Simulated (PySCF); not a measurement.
**How the electrostatic solvation energy scales with the dielectric constant**

System: C3H7Si, charge +1, singlet, at the geometry of the source list (a state made from the parent by changing its charge). Level: PySCF with HF/6-31G*. Sums are taken with unrounded values, so a last digit can differ.

IEF-PCM at a fixed geometry gives E(solvent) - E(gas) = -56.69 kcal/mol in water (ε = 78.3553). Other solvents: acetonitrile (ε = 35.688), dichloromethane (ε = 8.93), chloroform (ε = 4.7113).

### Question
Estimate the other solvents by scaling with f(ε) = 1 - 1/ε (Born, for a charge).

### Answer
f = 0.9872 for water; each estimate is -56.69 × f(ε)/0.9872.
| solvent | f(ε) | estimate (kcal/mol) | IEF-PCM run (kcal/mol) |
|---|---|---|---|
| acetonitrile | 0.9720 | -55.81 | -55.81 |
| dichloromethane | 0.8880 | -50.99 | -50.97 |
| chloroform | 0.7877 | -45.23 | -45.20 |
A sphere with this energy has the Born radius q²f/(2|ΔE|) = 2.89 Å. Cavity and dispersion terms are in neither column.
